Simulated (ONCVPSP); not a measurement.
## uranium (U) ONCV: all-electron and pseudo phase curves

ONCVPSP 4.0.1 input, shortened (lines: element, Z, core and valence counts, functional; n l f; lmax; l rc ep ncon nbas qcut; lloc lpopt rc5 dvloc0; l nproj debl; icmod fcfact rcfact), PW91, scalar-relativistic:

```
  U 92.00   13    5  -109134      upf
    1    0    2.00
    2    0    2.00
    2    1    6.00
    3    0    2.00
    3    1    6.00
    3    2   10.00
    4    0    2.00
    4    1    6.00
    4    2   10.00
    4    3   14.00
    5    0    2.00
    5    1    6.00
    5    2   10.00
    5    3    3.00
    6    0    2.00
    6    1    6.00
    6    2    1.00
    7    0    2.00
    3
    0    2.50    0.00    3    6    6.20
    1    1.75    0.00    3    7    4.40
    2    2.80    0.00    4    9    3.20
    3    2.05    0.00    4    8    9.90
    4    5    1.50    0.00
    0    2    3.90
    1    1    1.30
    2    2    3.30
    3    1    1.70
    0    0.00    0.00
```

The phase is arctan(r·R′/R) of the radial function R(r), unwrapped; energies in Ha, scanned from -3 to 5 Ha. A pole is an energy at which the radial function vanishes at the test radius. The pseudo phase is shifted by a multiple of π to meet the all-electron one at the reference energy, and phase errors are pseudo minus all-electron; the curves can meet again beyond the range given. Levels narrower than the energy grid can be missing from the lists of poles. Where the grid stepped over a known ghost or core level, its pole and its step of π were put in at the level’s energy.

Problem. For each channel, where are the poles, and over which energies does the pseudopotential scatter like the atom?

Solution.

| channel | radius (bohr) | reference energy (Ha) | poles, all-electron | poles, pseudo | unbroken range about the reference energy with phases within 0.05 rad | phase error 1 Ha above the reference energy (rad) |
| --- | --- | --- | --- | --- | --- | --- |
| s | 2.53 | -0.16 | -1.63, 2.64 | -1.63, -0.98, 2.62 | -1.0 to 4.4 | -0.000 |
| p | 1.78 | -0.86 | 1.65 | 0.09, 2.29 | -1.6 to -0.1 | -0.411 |
| d | 2.84 | -0.09 | 0.59, 4.12 | 0.59, 4.08 | below 1.9 | -0.002 |
| f | 2.08 | -0.12 | 0.24 | 0.24 | below 1.2 | +0.021 |

Note: ghosts flagged at negative energy: s at -26.6 eV; GHOST(+) flagged for p at 2.28 eV. A true bound ghost makes a file unfit for plane-wave use.

Phases in the d channel:

```
E (Ha)  all-electron  pseudo
 -2.98         1.395   1.394
 -2.76         1.386   1.385
 -2.54         1.375   1.375
 -2.32         1.363   1.363
 -2.10         1.348   1.347
 -1.88         1.329   1.329
 -1.66         1.306   1.306
 -1.44         1.275   1.274
 -1.22         1.231   1.230
 -1.00         1.164   1.163
 -0.78         1.046   1.045
 -0.56         0.792   0.791
 -0.34         0.096   0.095
 -0.12        -0.876  -0.876
  0.10        -1.282  -1.282
  0.32        -1.454  -1.454
  0.54        -1.553  -1.554
  0.76        -1.627  -1.629
  0.98        -1.696  -1.698
  1.20        -1.776  -1.780
  1.42        -1.893  -1.901
  1.64        -2.120  -2.137
  1.86        -2.728  -2.774
  2.08        -3.769  -3.800
  2.30        -4.239  -4.247
  2.52        -4.420  -4.423
  2.74        -4.513  -4.514
  2.96        -4.571  -4.571
  3.18        -4.611  -4.611
  3.40        -4.641  -4.642
  3.62        -4.667  -4.667
  3.84        -4.688  -4.689
  4.06        -4.707  -4.710
  4.28        -4.726  -4.731
  4.50        -4.745  -4.755
  4.72        -4.764  -4.785
  4.94        -4.787  -4.836
```

The phases are scanned on a grid, which can step over a narrow ghost, so a range of agreement may be shorter than given.

The ONCVPSP run behind this needed 6.2 s (wall time) on one thread (processor not recorded).
